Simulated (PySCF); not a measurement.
A species of formula C7H12 has this rotational fingerprint, computed with CAM-B3LYP/def2-SVPD in PySCF (dipole) on a GFN2-xTB geometry, gas phase:

| Property | Result |
| --- | --- |
| Rotational constants | A = 6345, B = 1485, C = 1350 MHz |
| Dipole components | \|μa\| = 0.12 D, \|μb\| = 0.68 D, \|μc\| = 0.00 D |
| Inertial defect | -45.79 u·Å² |
| κ | -0.95 |

Task: Which candidate fits, each taken in the one conformer that was computed?
A. `[CH:1]#[C:2][CH2:3][CH2:4][CH:5]([CH3:6])[CH3:7]` with C2–C3–C4–C5 59°, C3–C4–C5–C6 -173°
B. `[CH3:1][CH2:2][CH2:3][CH2:4][CH:5]1[CH:6]=[CH:7]1` with C1–C2–C3–C4 180°, C2–C3–C4–C5 179°, C3–C4–C5–C6 -147°
C. `[CH2:1]=[C:2]([CH2:3][CH3:4])[CH:5]1[CH2:6][CH2:7]1` with C1–C2–C3–C4 0°, C1–C2–C5–C6 -35°
D. `[CH3:1][CH2:2][CH:3]1[CH2:4][CH:5]=[CH:6][CH2:7]1` with C1–C2–C3–C4 -174°, C2–C3–C4–C5 -141°, C3–C4–C5–C6 11°, C5–C6–C7–C3 -11°, C2–C3–C7–C6 141°
E. `C1C[C@H]2C[C@@H](C1)C2`
F. `[CH2:1]=[C:2]([CH3:3])[CH2:4][CH:5]1[CH2:6][CH2:7]1` with C1–C2–C4–C5 -111°, C2–C4–C5–C6 -93°

Result: C. It is C=C(CC)C1CC1, a near-prolate asymmetric top, point group Cs. The candidates at the same level (rigid rotor, commonest isotopes):

```tsv
SMILES	A (MHz)	B (MHz)	C (MHz)	μa (D)	μb (D)	μc (D)	Δ (u·Å²)	point group	rotor
CCCCC1C=C1	9575	1016	977.2	0.31	0.05	0.20	-33.02	C1	near-prolate asymmetric top
C=C(CC)C1CC1	6345	1485	1350	0.12	0.68	0.00	-45.79	Cs	near-prolate asymmetric top
C=C(C)CC1CC1	5475	1599	1358	0.43	0.27	0.05	-36.19	C1	asymmetric top
C1C[C@H]2C[C@@H](C1)C2	3844	3245	2540	0.04	0.00	0.05	-88.24	Cs	asymmetric top
C#CCCC(C)C	4312	1450	1431	0.48	0.33	0.20	-112.46	C1	near-prolate asymmetric top
CCC1CC=CC1	5923	1790	1471	0.22	0.09	0.01	-24.11	C1	asymmetric top
```

`CCC1CC=CC1` has B 21 % too high; `C#CCCC(C)C` has A 32 % too low; `C1C[C@H]2C[C@@H](C1)C2` has B 119 % too high; `C=C(C)CC1CC1` has A 14 % too low; `CCCCC1C=C1` has A 51 % too high. In the right answer the mirror of this Cs structure is the ab plane, so μc vanishes by symmetry. No structure here is proved a minimum.

Timing: 6 timed runs behind this (TDDFT CAM-B3LYP/def2-SVPD; inputs of 19 atoms) took 51 to 95 s of wall time each (median 58 s), on one thread of Arm Neoverse N1 or Intel Xeon Platinum 8488C (where recorded). Some hosts were shared with other jobs.
